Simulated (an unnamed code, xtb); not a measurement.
## CHGeNSb: which of two structures lies lower

Structure I: a doublet given by its coordinates. Structure II: a doublet given by its coordinates. Both are isolated molecules in the gas phase, relaxed with B3LYP-D3(BJ)/def2-SVP.

I (Å):

```yaml
atoms:
  - { symbol: C, position_ang: [-1.2958, -0.0598, -0.6904] }
  - { symbol: Ge, position_ang: [-0.4548, -0.3230, 1.6101] }
  - { symbol: N, position_ang: [-1.7956, 0.8965, -0.2153] }
  - { symbol: Sb, position_ang: [-0.1525, -1.8630, -0.7101] }
  - { symbol: H, position_ang: [0.8411, 0.5040, 1.1464] }
```

Close contacts (Å): C1–Ge2 2.46, C1–N3 1.18, C1–Sb4 2.14, Ge2–Sb4 2.80, Ge2–H5 1.61.

II (Å):

```json
{"atom": "C", "x (Å)": "-0.3731", "y (Å)": "-0.9212", "z (Å)": "-2.6940"}
{"atom": "Ge", "x (Å)": "-0.1634", "y (Å)": "0.4734", "z (Å)": "-1.3054"}
{"atom": "N", "x (Å)": "-0.4248", "y (Å)": "-1.7999", "z (Å)": "-3.4604"}
{"atom": "Sb", "x (Å)": "-1.8146", "y (Å)": "2.2118", "z (Å)": "-2.5709"}
{"atom": "H", "x (Å)": "-2.6108", "y (Å)": "0.9757", "z (Å)": "-3.4692"}
```

Close contacts (Å): C1–Ge2 1.98, C1–N3 1.17, Ge2–Sb4 2.71, Sb4–H5 1.72.

**Question.** Estimate E(II) − E(I) at the level CCSD(T)/def2-SVP.

**Answer.** Calculated at CCSD(T)/def2-SVP: E(II) − E(I) = −2.5 kcal/mol, so structure II lies lower.

Level by level:

```
                level               geometry  E(II) − E(I) (kcal/mol)  departure from the last row (kcal/mol)  job, with rough time for the two
B3LYP-D3(BJ)/def2-SVP  B3LYP-D3(BJ)/def2-SVP                      −2.2                                    +0.3                optimisation, 86 s
          HF/def2-SVP  B3LYP-D3(BJ)/def2-SVP                      −8.0                                    −5.5           part of the CCSD(T) run
         MP2/def2-SVP  B3LYP-D3(BJ)/def2-SVP                      −1.2                                    +1.3           part of the CCSD(T) run
     CCSD(T)/def2-SVP  B3LYP-D3(BJ)/def2-SVP                      −2.5                                                        single point, 38 s
```

None of the levels shown reverses the order. The largest departure from CCSD(T)/def2-SVP is that of HF/def2-SVP, 5.5 kcal/mol. Levels run at GFN2-xTB geometries aren't shown.

With harmonic frequencies from B3LYP-D3(BJ)/def2-SVP (ideal gas, rigid rotor, one conformer each, 298.15 K, 1 atm): on the last row, ΔE + ΔZPE = −2.9, ΔH = −2.6, ΔG = −3.8 kcal/mol.

Open shells are spin-unrestricted, with notable spin contamination under HF/def2-SVP, MP2/def2-SVP, CCSD(T)/def2-SVP. The correlated steps freeze 15 core orbitals; the filled d shell of Ge and Sb is correlated, in a basis made for valence electrons. Atoms past krypton carry core potentials in the def2 sets and no spin–orbit term is included. Programs: unnamed code; the last row on 2 threads of Intel(R) Xeon(R) 6975P-C (Granite Rapids) on a shared host.
